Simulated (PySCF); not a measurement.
Intended: C$_{2}$H$_{3}$BClNO$_{2}$ (SMILES COB(Cl)N=C=O), singlet, geometry from GFN2-xTB, PBE0/6-31G (PySCF).

PySCF was given this input:
```python
from pyscf import gto, scf, dft

mol = gto.Mole()
mol.atom = '''
    B    -0.277894   -0.452757   -0.034767
    Cl   -0.759505   -1.039558    1.521672
    N     0.474313    0.751684   -0.125159
    C     1.033410    1.707828    0.315866
    O     1.600274    2.660625    0.625402
    O    -0.638822   -1.165212   -1.091043
    C    -0.345737   -0.858788   -2.438530
    H     0.236827   -1.681994   -2.855120
    H    -1.289551   -0.774124   -2.979315
    H     0.215934    0.073063   -2.522938
'''
mol.basis = '6-31g'
mol.charge = 0
mol.spin = 0
mol.verbose = 4
mol.build()

mf = dft.RKS(mol)
mf.xc = '0.25*HF + PBE, PBE'
mf.kernel()
```

It wrote (shortened):

```
PySCF version 2.14.0

[INPUT] verbose = 4
[INPUT] num. atoms = 10
[INPUT] num. electrons = 60
[INPUT] charge = 0
[INPUT] spin (= nelec alpha-beta = 2S) = 0
[INPUT] symmetry False subgroup None
[INPUT] Mole.unit = angstrom
[INPUT] Symbol           X                Y                Z      unit          X                Y                Z       unit  Magmom
[INPUT]  1 B     -0.277894000000  -0.452757000000  -0.034767000000 AA   -0.525143551660  -0.855586730980  -0.065700108173 Bohr   0.0
[INPUT]  2 Cl    -0.759505000000  -1.039558000000   1.521672000000 AA   -1.435256440238  -1.964479910601   2.875543331419 Bohr   0.0
[INPUT]  3 N      0.474313000000   0.751684000000  -0.125159000000 AA    0.896321667321   1.420476892218  -0.236516232024 Bohr   0.0
[INPUT]  4 C      1.033410000000   1.707828000000   0.315866000000 AA    1.952861874387   3.227327187864   0.596900232062 Bohr   0.0
[INPUT]  5 O      1.600274000000   2.660625000000   0.625402000000 AA    3.024079584262   5.027852570171   1.181838497755 Bohr   0.0
[INPUT]  6 O     -0.638822000000  -1.165212000000  -1.091043000000 AA   -1.207198622347  -2.201931557057  -2.061772460124 Bohr   0.0
[INPUT]  7 C     -0.345737000000  -0.858788000000  -2.438530000000 AA   -0.653348241129  -1.622874119063  -4.608153846536 Bohr   0.0
[INPUT]  8 H      0.236827000000  -1.681994000000  -2.855120000000 AA    0.447538168902  -3.178508003162  -5.395394852768 Bohr   0.0
[INPUT]  9 H     -1.289551000000  -0.774124000000  -2.979315000000 AA   -2.436898213659  -1.462882346453  -5.630089388809 Bohr   0.0
[INPUT] 10 H      0.215934000000   0.073063000000  -2.522938000000 AA    0.408056120982   0.138069059839  -4.767661849258 Bohr   0.0

nuclear repulsion = 316.994149918237
number of shells = 43
number of NR pGTOs = 190
number of NR cGTOs = 73
basis = 6-31g
ecp = {}

******** <class 'pyscf.dft.rks.RKS'> ********
method = RKS
initial guess = minao
damping factor = 0
level_shift factor = 0
DIIS = <class 'pyscf.scf.diis.CDIIS'>
diis_start_cycle = 1
diis_space = 8
diis_damp = 0
SCF conv_tol = 1e-09
SCF conv_tol_grad = None
SCF max_cycles = 50
direct_scf = True
direct_scf_tol = 1e-13
XC library pyscf.dft.libxc version 7.1.2
    S. Lehtola, C. Steigemann, M. J. T. Oliveira, and M. A. L. Marques,  SoftwareX 7, 1–5 (2018)
XC functionals = 0.25*HF + PBE, PBE
    J. P. Perdew, K. Burke, and M. Ernzerhof,  Phys. Rev. Lett. 77, 3865 (1996)
    J. P. Perdew, K. Burke, and M. Ernzerhof,  Phys. Rev. Lett. 78, 1396 (1997)
    J. P. Perdew, K. Burke, and M. Ernzerhof,  Phys. Rev. Lett. 77, 3865 (1996)
    J. P. Perdew, K. Burke, and M. Ernzerhof,  Phys. Rev. Lett. 78, 1396 (1997)
radial grids:
    Treutler-Ahlrichs [JCP 102, 346 (1995); DOI:10.1063/1.469408] (M4) radial grids

becke partition: Becke, JCP 88, 2547 (1988); DOI:10.1063/1.454033
pruning grids: <function nwchem_prune>
grids dens level: 3
symmetrized grids: False
atomic radii adjust function: <function treutler_atomic_radii_adjust>
small_rho_cutoff = 0
Set gradient conv threshold to 3.16228e-05
Initial guess from minao.
tot grids = 132656
init E= -785.436547987129
  HOMO = -0.497735023727273  LUMO = -0.176492089328909  gap/eV = 8.74147
cycle= 1 E= -783.939026885629  delta_E=  1.5  |g|= 1.28  |ddm|= 3.74
  HOMO = -0.283796614642101  LUMO = -0.0670042653644201  gap/eV = 5.89922
cycle= 2 E= -783.085858641207  delta_E= 0.853  |g|= 2.45  |ddm|=  2.7
  HOMO = -0.365937174002167  LUMO = -0.0878356902796855  gap/eV = 7.56753
cycle= 3 E= -784.203886169439  delta_E= -1.12  |g|= 0.574  |ddm|=    2
  HOMO = -0.40284845534335  LUMO = -0.0996435851782873  gap/eV = 8.25062
cycle= 4 E= -784.273604595556  delta_E= -0.0697  |g|= 0.155  |ddm|= 0.538
  HOMO = -0.415883027162487  LUMO = -0.105901988395961  gap/eV = 8.43501
cycle= 5 E= -784.278844741538  delta_E= -0.00524  |g|= 0.0314  |ddm|= 0.165
  HOMO = -0.411756324112362  LUMO = -0.105515497931993  gap/eV = 8.33324
cycle= 6 E= -784.279112878473  delta_E= -0.000268  |g|= 0.00759  |ddm|= 0.0483
  HOMO = -0.411340297052006  LUMO = -0.103999960748056  gap/eV = 8.36316
cycle= 7 E= -784.279127818052  delta_E= -1.49e-05  |g|= 0.00249  |ddm|= 0.0103
  HOMO = -0.411287396555148  LUMO = -0.10402124105199  gap/eV = 8.36114
cycle= 8 E= -784.279129003699  delta_E= -1.19e-06  |g|= 0.000685  |ddm|= 0.0023
  HOMO = -0.411336895424316  LUMO = -0.10411274903953  gap/eV = 8.35999
cycle= 9 E= -784.27912911049  delta_E= -1.07e-07  |g|= 0.000103  |ddm|= 0.000763
  HOMO = -0.411344614079918  LUMO = -0.104113090487429  gap/eV = 8.36020
cycle= 10 E= -784.279129113008  delta_E= -2.52e-09  |g|= 3.05e-05  |ddm|= 0.000123
  HOMO = -0.411343174033856  LUMO = -0.104112507014269  gap/eV = 8.36017
cycle= 11 E= -784.279129113272  delta_E= -2.64e-10  |g|= 7.87e-06  |ddm|= 4.44e-05
  HOMO = -0.411344821332337  LUMO = -0.104113178741359  gap/eV = 8.36020
Extra cycle  E= -784.279129113281  delta_E= -8.41e-12  |g|= 9.45e-06  |ddm|= 1.76e-05
converged SCF energy = -784.279129113281
```

Problem. Diagnose this run.

Solution. The exchange weights add up to more than one. The run ends without an error, but with the wrong result: -784.27913 Eh against -767.74557 Eh for the correct input (-16.53 Eh). Signs: functional in use 0.25*HF + PBE, PBE in place of pbe0. Mend: '0.25*HF + 0.75*PBE, PBE'.
```diff
 mf = dft.RKS(mol)
-mf.xc = '0.25*HF + PBE, PBE'
+mf.xc = 'pbe0'
 mf.kernel()
```
